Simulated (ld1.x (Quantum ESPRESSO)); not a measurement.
**Scattering properties, PAW potential for U (Z = 92)**

| Property | Result |
| --- | --- |
| Element | U |
| Generator | ld1.x (Quantum ESPRESSO) 7.5 |
| Type | PAW |
| Functional | PBEsol |
| Relativity | scalar-relativistic |
| Frozen core | [Xe] 4f14 5d10 |
| Valence charge | 14 |
| Reference configuration | 5f3 6s2 6p6 6d1 7s2 7p0 |
| Partial waves | 6s (bound): rcut 2.05, rcutus 2.40 bohr; 7s (bound): rcut 2.05, rcutus 2.40 bohr; 6p (bound): rcut 2.85, rcutus 3.20 bohr; 7p (bound, empty): rcut 2.85, rcutus 3.20 bohr; 6d (bound): rcut 2.15, rcutus 3.00 bohr; 6d channel at 0.95 Ry: rcut 2.15, rcutus 3.00 bohr; 5f (bound): rcut 1.30, rcutus 1.65 bohr; 5f channel at 0.1 Ry: rcut 1.30, rcutus 1.65 bohr |
| Local potential | all-electron potential smoothed inside 2.20 bohr (lloc = -1) |
| Core correction | Bessel-smoothed model core, default radius (core density twice the valence density) |
| Augmentation charge | BESSEL, radius 1.15 bohr |

The phase is arctan(r·u′/u) with u = r·R(r), unwrapped; energies in Ry, scanned from -6 to 5 Ry. A pole is an energy at which the radial function vanishes at the test radius. The pseudo phase is shifted by a multiple of π to meet the all-electron one at the reference energy, and phase errors are pseudo minus all-electron; the curves can meet again beyond the range given. Levels narrower than the energy grid can be missing from the lists of poles.

```tsv
channel	radius (bohr)	reference energy (Ry)	poles, all-electron	poles, pseudo	unbroken range about the reference energy with phases within 0.05 rad	phase error 1 Ry above the reference energy (rad)
s	3.48	-0.31	-3.50, 1.26	-3.50, 1.26	below 3.5	+0.000
p	3.48	-0.08	-1.62, 2.59	-2.89, -1.62, 2.05	-1.8 to 0.4	-0.098
d	3.48	-0.17	0.41, 4.69	0.41, 4.78	the whole range	+0.000
f	3.48	-0.25	-0.19, 2.85	-0.19, 2.85	below 4.8	-0.000
```

The ghost test of this file was not conclusive. Its overlap operator is not positive definite in a basis up to 400 Ry (lowest eigenvalue p -0.19), so the file is unfit for use: the generalised eigenproblem breaks down once the basis is large enough, and its test numbers describe a broken file.

Phases in the f channel:

| E (Ry) | all-electron | pseudo |
| --- | --- | --- |
| -6.00 | 1.457 | 1.457 |
| -5.74 | 1.454 | 1.454 |
| -5.48 | 1.452 | 1.452 |
| -5.22 | 1.449 | 1.449 |
| -4.96 | 1.446 | 1.446 |
| -4.70 | 1.443 | 1.443 |
| -4.44 | 1.440 | 1.440 |
| -4.18 | 1.436 | 1.436 |
| -3.92 | 1.432 | 1.432 |
| -3.66 | 1.427 | 1.427 |
| -3.40 | 1.423 | 1.423 |
| -3.14 | 1.417 | 1.417 |
| -2.88 | 1.411 | 1.411 |
| -2.62 | 1.404 | 1.404 |
| -2.36 | 1.397 | 1.397 |
| -2.10 | 1.387 | 1.387 |
| -1.84 | 1.377 | 1.377 |
| -1.58 | 1.364 | 1.364 |
| -1.32 | 1.347 | 1.347 |
| -1.06 | 1.325 | 1.325 |
| -0.80 | 1.292 | 1.292 |
| -0.54 | 1.220 | 1.220 |
| -0.28 | -0.275 | -0.276 |
| -0.02 | -1.784 | -1.784 |
| 0.24 | -1.890 | -1.890 |
| 0.50 | -1.996 | -1.996 |
| 0.76 | -2.173 | -2.173 |
| 1.02 | -2.568 | -2.569 |
| 1.28 | -3.435 | -3.437 |
| 1.54 | -4.122 | -4.123 |
| 1.80 | -4.401 | -4.402 |
| 2.06 | -4.535 | -4.535 |
| 2.32 | -4.614 | -4.615 |
| 2.58 | -4.669 | -4.669 |
| 2.84 | -4.712 | -4.712 |
| 3.10 | -4.749 | -4.748 |
| 3.36 | -4.784 | -4.784 |
| 3.62 | -4.822 | -4.822 |
| 3.88 | -4.868 | -4.867 |
| 4.14 | -4.931 | -4.929 |
| 4.40 | -5.034 | -5.028 |
| 4.66 | -5.249 | -5.231 |
| 4.92 | -5.883 | -5.809 |

Cost: the run behind this took 1.9 s on one thread (processor not recorded).
